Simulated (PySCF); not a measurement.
Gas-phase reaction: 2 In(CH₃)₃.NH₃ + 4 C₃H₅ (allyl) = 2 In(CH₃)₃ + 3 C₄H₈ (1-butene) + N₂H₂

Method: PySCF energies plus ideal-gas RRHO corrections (1 bar). S°(298 K) at PBE0/def2-TZVP differs from the NASA 1993 table for C₃H₅ (allyl) (-17 J/mol/K), C₄H₈ (1-butene) (-15 J/mol/K); whether the harmonic model or the table's entry is off was not settled. † marks an energy on the PBE0/def2-TZVP geometry and frequencies; other levels use their own. MP2 freezes the core. Open shells (unrestricted): C₃H₅ (allyl) (multiplicity 2); the rest are closed-shell singlets. B3LYP is the form with VWN-RPA correlation. In: scalar-relativistic def2 core potential, no spin-orbit coupling. Adducts (In(CH₃)₃.NH₃) have no counterpoise correction, and HF, PBE, BLYP, B3LYP and PBE0 lack dispersion. Methyl groups turn as free rotors in In(CH₃)₃. In(CH₃)₃.NH₃: computed as isolated molecules; such fragments, hydroxides, amides, oligomers or adducts are transient or little studied in the gas. MP2 isn't extrapolated to the basis-set limit; its ΔH°(298 K) is -373.2 kJ in def2-SVP and -375.5 kJ in def2-TZVPP. The harmonic model lacks anharmonicity and excited electronic states, which grow with temperature; levels with a mode under 35 cm⁻¹ are left out. Internal rotation in C₄H₈ (1-butene) is treated as a harmonic vibration of one conformer, which makes the entropy rough. Soft modes under 120 cm⁻¹ make the harmonic entropy rough for In(CH₃)₃.NH₃, In(CH₃)₃. Warning, spin contamination: C₃H₅ (allyl) (HF/def2-TZVP†, MP2/def2-SVP†).

```csv
level,"ΔE electronic, kJ","ΔH°(298 K), kJ","ΔS°(298 K), J/K","ΔG°(1400 K), kJ"
B3LYP/def2-TZVP†,-236,-214,-108,9
BLYP/def2-TZVP†,-232,-210,-108,13
HF/def2-TZVP†,-19,2,-108,226
M06-2X/def2-TZVP†,-293,-272,-108,-49
MP2/def2-SVP†,-395,-373,-108,-150
PBE/def2-TZVP†,-270,-249,-108,-26
PBE0/def2-SVP†,-267,-246,-108,-23
PBE0/def2-TZVP,-259,-238,-108,-15
r2SCAN/def2-TZVP†,-187,-166,-108,57
LDA/def2-TZVP†,-342,-320,-108,-97
ωB97M-V/def2-TZVP†,-289,-268,-108,-45
```
ΔH° is lowest at MP2/def2-SVP† and highest at HF/def2-TZVP†. No reference value is set beside these.
